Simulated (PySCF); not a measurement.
**Ionisation energy of Np⁵⁵⁺ by level of theory**

Np⁵⁵⁺ [Kr] 4d2 (3F) → Np⁵⁶⁺ [Kr] 4d1 (2D), as a difference of total energies. Computed with PySCF 2.14 in an uncontracted even-tempered set (18 s from 8 bohr⁻², ratio 2.5; 14 p from 10 bohr⁻², ratio 2.5; 8 d from 10 bohr⁻², ratio 2.5; 4 f from 42 bohr⁻², ratio 2.7; 3 g from 63 bohr⁻², ratio 2.7), with the spin-free X2C one-electron Hamiltonian (Gaussian nucleus). Correlated levels: outer shells: [Ar] 3d10 frozen; virtual orbitals above 40 to 60 times the deepest correlated orbital energy dropped. The calculations carry no spin-orbit coupling.

| method | ionisation energy (eV) |
| --- | --- |
| UHF | 3303.5 |
| B2PLYP | 3304.6 |
| TPSS | 3305.3 |
| MP2 (outer shells) | 3303.1 |
| SCS-MP2 (outer shells) | 3303.1 |

Spin-orbit coupling is strong in these open shells (close to jj coupling). The scalar numbers leave it out and a first-order estimate fails, so it can dominate the gap to the real levels.

Breit and QED terms and the two-electron picture change are absent.

For comparison: 3338 ± 5 eV (theoretical estimate listed by NIST; NIST Atomic Spectra Database, ionization energies).
